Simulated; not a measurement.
The numbers below are computed, except where a source is named.
Question: Coulomb parameter of the 4d shell of the silver ion Ag+ in the model configuration [Kr] 4d9 5s1, as a second difference U = [E(n + 0.5) + E(n - 0.5) - 2 E(n)] / (0.5)^2 with all orbitals relaxed. "Bare": the charge of the atom changes with n. "Screened": the 5s shell takes up the change at fixed total charge, which measures U(4d,4d) + U(5s,5s) - 2 U(4d,5s). Level of theory: scalar-relativistic Kohn-Sham, r2SCAN, spin-unpolarised, spherical densities, finite nucleus; meta-GGA in the generalised Kohn-Sham scheme; Fermi nuclear charge, rms radius 4.5454 fm (a radial shooting solver on a logarithmic mesh with Libxc functionals). Estimate both.

Answer: U(bare) = 12.929 eV, U(screened by 5s) = 1.966 eV, against the Slater integral F0(4d,4d) = 18.668 eV with frozen orbitals.

Run times: 5 timed runs behind this took 0.07 to 0.08 s of wall time each (median 0.07 s), on one thread (processor not recorded).
